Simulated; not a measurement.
Species: the seaborgium ion Sg4+. Configuration: [Rn] 5f14 6d2 (the NIST ground configuration).

All-electron calculation, Dirac Kohn-Sham, PBE, spin-unpolarised, spherical densities, point nucleus; open shells fill j = l - 1/2 first. Program: a radial shooting solver on a logarithmic mesh with Libxc functionals.

Energy parts (hartree):
| part | energy |
|---|---|
| total | -40825.1616 |
| kinetic | 55849.3758 |
| electron-nucleus | -110706.5080 |
| Hartree | 14661.1278 |
| exchange-correlation | -629.1572 |

Orbitals (lengths in bohr, moments of r in powers of bohr; r(90%) holds 90 % of the orbital's charge):
| orbital | occ. | eigenvalue (hartree) | r(90%) |
|---|---|---|---|
| 1s1/2 | 2 | -6099.691 | 0.0204 |
| 2s1/2 | 2 | -1208.172 | 0.0715 |
| 2p1/2 | 2 | -1168.690 | 0.0610 |
| 2p3/2 | 4 | -874.8245 | 0.0775 |
| 3s1/2 | 2 | -319.2942 | 0.174 |
| 3p1/2 | 2 | -301.6660 | 0.167 |
| 3p3/2 | 4 | -231.4787 | 0.197 |
| 3d3/2 | 4 | -205.8225 | 0.175 |
| 3d5/2 | 6 | -193.0810 | 0.183 |
| 4s1/2 | 2 | -89.12761 | 0.361 |
| 4p1/2 | 2 | -80.93355 | 0.361 |
| 4p3/2 | 4 | -61.38840 | 0.418 |
| 4d3/2 | 4 | -49.12602 | 0.417 |
| 4d5/2 | 6 | -45.80892 | 0.432 |
| 4f5/2 | 6 | -29.66531 | 0.418 |
| 4f7/2 | 8 | -28.71355 | 0.426 |
| 5s1/2 | 2 | -22.72328 | 0.712 |
| 5p1/2 | 2 | -19.24452 | 0.735 |
| 5p3/2 | 4 | -13.91854 | 0.854 |
| 5d3/2 | 4 | -8.99515 | 0.936 |
| 5d5/2 | 6 | -8.22466 | 0.976 |
| 5f5/2 | 6 | -2.62377 | 1.31 |
| 5f7/2 | 8 | -2.48720 | 1.35 |
| 6s1/2 | 2 | -4.80005 | 1.52 |
| 6p1/2 | 2 | -3.67778 | 1.68 |
| 6p3/2 | 4 | -2.72944 | 2.02 |
| 6d3/2 | 2 | -1.50840 | 2.71 |
| 6d5/2 | 0 | -1.43107 | 2.84 |

The highest occupied level is 6d3/2 at -41.046 eV. The density falls to 0.001 e/bohr^3 at r = 3.34 bohr.

Run time: the run behind this took 0.22 s of wall time on one thread (processor not recorded).
